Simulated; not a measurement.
Consider the hydrogenolysis of a Ge–B bond: `C[B](C)[GeH3]` + H₂ → GeH₄ + `CBC`.

Gas-phase electronic energies from the program, PBE0-D4/def2-TZVP geometries. CCSD(T)/CBS is the MP2 limit (def2-TZVPP, def2-QZVPP) plus CCSD(T) − MP2 in def2-TZVPP, frozen cores. This one scheme is used for every species. Functionals use def2-TZVPP. B3LYP here is the variant with VWN-RPA as its local correlation; programs differ in this. HSE06 is defined as in plane-wave codes. For Ge outer-core shells are correlated without core-valence functions, which leaves a few kJ/mol of doubt a bond. Scalar relativity is left out up to krypton.

| level | ΔE (kcal/mol) |
| --- | --- |
| B3LYP-D4 | -6.7 |
| HSE06-D4 | -5.8 |
| B2PLYP | -8.3 |
| r2SCAN | -6.1 |
| CCSD(T)/def2-TZVPP | -6.3 |
| HF/def2-QZVPP | -14.9 |
| SCS-MP2/def2-QZVPP | -7.1 |
| MP2/CBS(def2) | -4.6 |

Problem. What does CCSD(T)/CBS give? (An estimate is asked.)

Solution. Computed: -5.5 kcal/mol. The listed levels differ from it by -1.2, -0.3, -2.8, -0.6, -0.8, -9.4, -1.6, 0.9 kcal/mol.

Largest T1 diagnostic among the species: 0.012.

In def2-TZVPP, CCSD(T) changes the Hartree–Fock value by +8.2 kcal/mol (the triples alone add +1.3 kcal/mol) and MP2 changes it by +9.0 kcal/mol. From r2SCAN to r2SCAN0 (25 % exact exchange), in def2-TZVPP and without D4, ΔE moves by −1.1 kcal/mol. At CCSD(T), def2-SVP lies −3.9 kcal/mol from the extrapolated value and def2-TZVPP −0.9 kcal/mol.

CCSD(T)/CBS has its own doubt, a few kJ/mol and more with outer-core shells, so smaller differences from it don't rank the levels.

Wall times of runs on species here (2 to 13 atoms): CCSD(T)/def2-SVP single point (4 runs), 0.1 to 9 s each on 2 to 4 threads; HSE06-D4/def2-TZVPP single point (2 runs), 2.7 to 4.8 s each on 2 to 4 threads; CCSD(T)/def2-QZVPP single point (2 runs), 0.15 to 33 s each on 2 threads; PBE0-D4/def2-TZVP vibrational analysis (4 runs), 0.15 s to 2.8 min each on 2 to 4 threads. The processor wasn't recorded. The program was a development build.
